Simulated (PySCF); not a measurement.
Compound: C3H8FGeN.
Geometry (GFN2-xTB, Å), atoms numbered from 1 in this order:
```
atom  x, y, z in Å
C1    -1.472   -1.035    0.438
C2    -0.733    0.122   -0.143
C3    -1.258    1.330   -0.196
F4    -0.532    2.355   -0.709
Ge5    1.110   -0.142   -0.772
N6     2.127   -0.067    0.734
H7    -1.612   -1.803   -0.322
H8    -0.879   -1.473    1.240
H9    -2.443   -0.740    0.831
H10   -2.238    1.653    0.128
H11    1.287   -1.544   -1.284
H12    1.478    0.842   -1.856
H13    2.059    0.793    1.260
H14    3.106   -0.292    0.628
```

Four sets of settings were typed for PySCF runs (density fitting) on one GFN2-xTB geometry. Runs with no stated cap are allowed at least 80 cycles.

Question: One run ended without self-consistency. Which?
A. OLYP/def2-SVPD, start guess random, at most 8 cycles
B. PBE0/6-31G*
C. wB97X/pcSseg-1, fitting basis def2-universal-jkfit, start guess huckel
D. wB97X/6-31G, IEF-PCM acetonitrile, start guess huckel, energy threshold 1e-07 Eh

Answer: A. The cap of 8 cycles ended the SCF with an orbital gradient of 1.0e+00, before the energy threshold of 1e-09 Eh and the gradient threshold (its square root) were both met. Raise the cap, and go back to the default start guess. Its energy and orbitals aren't self-consistent and shouldn't be used.

The end of its output:
```
start from random orthonormal orbitals
final grid: 112240 points
cycle   1  E = -2234.8069830475  dE = -1.555e+03  |g| = 1.068e+01  |ddm| = 8.598e+03
cycle   2  E = -1869.1665432846  dE =  3.656e+02  |g| = 2.080e+01  |ddm| = 5.223e+02
cycle   3  E = -2242.7971301113  dE = -3.736e+02  |g| = 1.157e+01  |ddm| = 5.299e+02
cycle   4  E = -2327.1588389468  dE = -8.436e+01  |g| = 8.840e+00  |ddm| = 2.161e+02
cycle   5  E = -2346.8902707714  dE = -1.973e+01  |g| = 4.091e+00  |ddm| = 3.879e+01
cycle   6  E = -2346.7232559715  dE =  1.670e-01  |g| = 3.855e+00  |ddm| = 1.051e+01
cycle   7  E = -2350.4491306182  dE = -3.726e+00  |g| = 1.158e+00  |ddm| = 6.934e+00
cycle   8  E = -2350.5160995769  dE = -6.697e-02  |g| = 1.002e+00  |ddm| = 3.049e+00
SCF not converged, last energy = -2350.5160995769
```

The others met their thresholds:

| settings | basis functions | SCF cycles | E (Eh) | HOMO (eV) | LUMO (eV) | dipole (D) |
| --- | --- | --- | --- | --- | --- | --- |
| wB97X/6-31G, IEF-PCM acetonitrile, start guess huckel, energy threshold 1e-07 Eh | 88 | 10 | -2350.2688 | -9.31 | 2.41 | 0.64 |
| PBE0/6-31G* | 118 | 12 | -2349.8423 | -6.84 | 0.36 | 0.59 |
| wB97X/pcSseg-1, fitting basis def2-universal-jkfit, start guess huckel | 166 | 12 | -2350.4479 | -9.55 | 2.23 | 0.70 |

Cycle counts include a coarse-grid stage where the run had one. All basis functions are spherical, in the Pople sets too.

Run times: 4 timed runs behind this (inputs of 14 atoms; 1 unconverged or failed) lasted 19 to 40 s of wall time each, on one thread of Arm Neoverse N1. Among them: wB97X/6-31G NMR shielding, 19 s; PBE0/6-31G* NMR shielding, 28 s; wB97X/pcSseg-1 NMR shielding, 40 s. This isn't a like-for-like benchmark. The hosts were shared with other jobs.
